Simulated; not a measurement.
Q: The table gives one normalised radial function P(r) = r R(r) (large component) of At29+ in [Kr] 4d10 4f10 (r in bohr). Method: Dirac Kohn-Sham, relativistic LDA (MacDonald-Vosko exchange, VWN5 correlation), spin-unpolarised, spherical densities, finite nucleus; open shells fill j = l - 1/2 first; Fermi nuclear charge, rms radius 5.5391 fm; computed with a radial shooting solver on a logarithmic mesh with Libxc functionals.

| r | P |
|---|---|
| 0.001395 | 0.0000 |
| 0.001773 | 0.0000 |
| 0.002254 | 0.0000 |
| 0.002888 | 0.0000 |
| 0.003672 | 0.0000 |
| 0.004705 | 0.0000 |
| 0.005981 | 0.0000 |
| 0.007665 | 0.0001 |
| 0.009744 | 0.0003 |
| 0.01249 | 0.0006 |
| 0.01587 | 0.0015 |
| 0.02018 | 0.0034 |
| 0.02586 | 0.0079 |
| 0.03287 | 0.0174 |
| 0.04212 | 0.0383 |
| 0.05355 | 0.0791 |
| 0.06862 | 0.1593 |
| 0.08724 | 0.2958 |
| 0.1118 | 0.5211 |
| 0.1421 | 0.8284 |
| 0.1807 | 1.1928 |
| 0.2315 | 1.5383 |
| 0.2943 | 1.7132 |
| 0.3771 | 1.6231 |
| 0.4794 | 1.2795 |
| 0.6144 | 0.7915 |
| 0.781 | 0.3712 |
| 1.001 | 0.1142 |
| 1.272 | 0.0222 |

Which n and l does it have? It may be an empty orbital.

A: n = 4, l = 3: the number of nodes gives n - l - 1 = 0, the rise at small r points to l (for j = l - 1/2 the large component starts outside the nucleus as r^gamma with gamma = sqrt(l^2 - (Z/c)^2) = 2.94 and the r^(l+1) term takes over further out; the orbital of l - 1 with the same j starts with the same power, but with a larger coefficient, and does not steepen), and the extent must fit the shell. The curve is that of 4f5/2; the two j differ most near the nucleus, where j = l - 1/2 has the larger amplitude, and in heavy atoms j = l - 1/2 is also the more compact. 4f5/2: eigenvalue -1040.2 eV, 0 radial nodes, <r> = 0.374 bohr, 90 % of the charge inside 0.572 bohr.

Run time: the run behind this took 0.08 s of wall time on one thread (processor not recorded).
